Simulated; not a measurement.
InMe3 (C3H9In). Total charge 0; triplet. Geometry r2SCAN-D4/def2-SVP, that of the neutral singlet; atoms count from 1.

```xyz
13

In   -0.003    0.006    0.000
C    -0.769   -0.791   -1.879
H    -1.759   -1.257   -1.762
H    -0.070   -1.546   -2.276
H    -0.842    0.013   -2.629
C     1.900    1.068    0.036
H     2.622    0.518    0.661
H     1.769    2.065    0.488
H     2.328    1.189   -0.970
C    -1.134   -0.271    1.842
H    -0.654    0.215    2.704
H    -1.238   -1.347    2.058
H    -2.151    0.139    1.726
```

In the def2 sets In takes a core potential; there is no spin–orbit coupling. At PBE0-D4/def2-TZVP a singlet of charge 0 lies 4.48 eV below the triplet at the same geometry.

Estimate the Mulliken populations from the PBE0/def2-TZVP orbitals of the program.


```tsv
atom	charge (e)	spin (α − β)
In1	0.19	1.18
C2	-0.51	0.48
H3	0.17	-0.01
H4	0.18	0.00
H5	0.18	0.00
C6	-0.66	-0.11
H7	0.15	0.00
H8	0.15	0.00
H9	0.14	0.01
C10	-0.52	0.44
H11	0.17	0.01
H12	0.18	-0.01
H13	0.18	-0.01
```
Mulliken values depend strongly on the basis.

Where does the spin sit?

Summed by element: In 1.18, C 0.82, H 0.00, of 2 unpaired in all. Largest on single atoms: In1 1.18, C2 0.48, C10 0.44.

And the Mayer bond orders between heavy atoms (over 0.3)?

In1–C2 0.65 (2.18 Å); In1–C6 0.89 (2.18 Å); In1–C10 0.66 (2.18 Å).
